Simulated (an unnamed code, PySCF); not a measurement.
methylselanylethene (C₃H₆Se), SMILES [Se](C)C=C. Atoms are numbered in the order given.

```xyz
10

C      2.2005    -0.9725    -0.2779
C      0.9795    -0.9033     0.2612
Se    -0.1785     0.6039     0.1109
C     -1.8660    -0.3454     0.4280
H      2.6072    -0.1765    -0.9087
H      2.8412    -1.8391    -0.0911
H      0.5878    -1.7154     0.8842
H     -2.0736    -1.0507    -0.3874
H     -2.6564     0.4165     0.4646
H     -1.8285    -0.8726     1.3913
```

Geometry optimised at B3LYP-D3(BJ)/def2-SVP. One conformer was computed; it need not be the lowest.

Two levels are set side by side: PBE-D3(BJ)/def2-SVP (unnamed code) and B3LYP-D3(BJ)/def2-SVP (unnamed code). Each level has its own optimised geometry; the coordinates shown are those of the second. Frequencies come from the Hessian of PySCF at each geometry. Differences are taken from unrounded values.

| quantity | B3LYP-D3(BJ) | PBE-D3(BJ) | PBE-D3(BJ) minus B3LYP-D3(BJ) |
|---|---|---|---|
| mean bond length (Å) | 1.309 | 1.315 | 0.006 |
| bond C1–C2 (Å) | 1.337 | 1.346 | 0.010 |
| bond C2–Se3 (Å) | 1.907 | 1.904 | -0.003 |
| bond Se3–C4 (Å) | 1.962 | 1.961 | -0.001 |
| bond C1–H5 (Å) | 1.094 | 1.102 | 0.008 |
| bond C1–H6 (Å) | 1.094 | 1.101 | 0.007 |
| bond C2–H7 (Å) | 1.096 | 1.104 | 0.008 |
| bond C4–H8 (Å) | 1.098 | 1.106 | 0.008 |
| bond C4–H9 (Å) | 1.098 | 1.106 | 0.008 |
| bond C4–H10 (Å) | 1.099 | 1.107 | 0.008 |
| highest harmonic wavenumber (cm⁻¹) | 3229 | 3172 | -57 |
| mean harmonic wavenumber (cm⁻¹) | 1442 | 1403 | -39 |
| zero-point energy (kcal/mol) | 49.49 | 48.15 | -1.34 |

GGA bonds tend to be longer and softer than those of functionals with exact exchange. Differences between two approximate levels are no errors against the true value.
